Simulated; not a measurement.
Q: Ionisation of neutral seaborgium, [Rn] 5f14 6d4 7s2, to [Rn] 5f14 6d3 7s2 as the strength of local exchange is varied. Method: Dirac Kohn-Sham, Slater X-alpha exchange (alpha = 2/3 is LDA exchange), no correlation, spin-unpolarised, spherical densities, point nucleus; open shells fill j = l - 1/2 first; computed with a radial shooting solver on a logarithmic mesh with Libxc functionals.

| alpha | E(Sg) (hartree) | exchange (hartree) | IE (eV) | -e of the level emptied (eV) | <r> of it (bohr) |
|---|---|---|---|---|---|
| 0.557 | -40698.4956 | -498.8614 | 5.983 | 2.205 (6d3/2) | 2.420 |
| 0.623 | -40757.6523 | -558.8338 | 6.637 | 2.728 (6d3/2) | 2.358 |
| 0.667 | -40797.1407 | -598.9164 | 7.090 | 3.099 (6d3/2) | 2.320 |
| 0.706 | -40832.1757 | -634.5116 | 7.503 | 3.440 (6d3/2) | 2.288 |
| 0.79 | -40907.7438 | -711.3935 | 8.429 | 4.218 (6d3/2) | 2.224 |
| 0.934 | -41037.6322 | -843.8744 | 10.124 | 5.678 (6d3/2) | 2.129 |
| 1.019 | -41114.5055 | -922.4797 | 11.188 | 6.611 (6d3/2) | 2.079 |
| ? | -41075.5978 | -882.6772 | 10.644 | 6.132 (6d3/2) | 2.103 |

Which alpha was used in the last row?

A: alpha = 0.976. NIST Atomic Spectra Database: 7.8 +/- 0.5 eV (semi-empirical). The Delta-SCF value meets it near alpha = 0.73. Spin polarisation and multiplet splitting are left out, so open shells lie too high by an amount that depends on their filling.

Beside tabulated values, note that spin-unpolarised runs miss the spin-polarisation part of the exchange energy of open shells.

Time and hardware: 16 timed runs behind this took 0.28 to 0.32 s of wall time each (median 0.31 s), on one thread (processor not recorded).
